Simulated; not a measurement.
Po4+, configuration [Xe] 4f14 5d8 6s2 7s2 (not the ground configuration). All-electron calculation, Dirac Kohn-Sham, LDA (Slater exchange, Perdew-Wang correlation), spin-unpolarised, spherical densities, finite nucleus; open shells fill j = l - 1/2 first; Fermi nuclear charge, rms radius 5.5628 fm. Program: a radial shooting solver on a logarithmic mesh with Libxc functionals.

Spin-orbit splittings of the eigenvalues, e(l+1/2) - e(l-1/2), with zeta = 2 splitting/(2l+1) and mean radii in bohr:

| shell | occ. | splitting (eV) | zeta (eV) | <r> j=l-1/2 | <r> j=l+1/2 |
|---|---|---|---|---|---|
| 2p | 6 | 2454 | 1636 | 0.05293 | 0.06210 |
| 3p | 6 | 551.2 | 367.4 | 0.1588 | 0.1755 |
| 3d | 10 | 116.5 | 46.61 | 0.1521 | 0.1572 |
| 4p | 6 | 137.1 | 91.38 | 0.3704 | 0.4055 |
| 4d | 10 | 25.60 | 10.24 | 0.4079 | 0.4190 |
| 4f | 14 | 6.000 | 1.714 | 0.4253 | 0.4313 |
| 5p | 6 | 28.16 | 18.77 | 0.8499 | 0.9324 |
| 5d | 8 | 3.876 | 1.550 | 1.096 | 1.126 |

The calculation behind this took 0.21 s of wall time on one thread (processor not recorded).
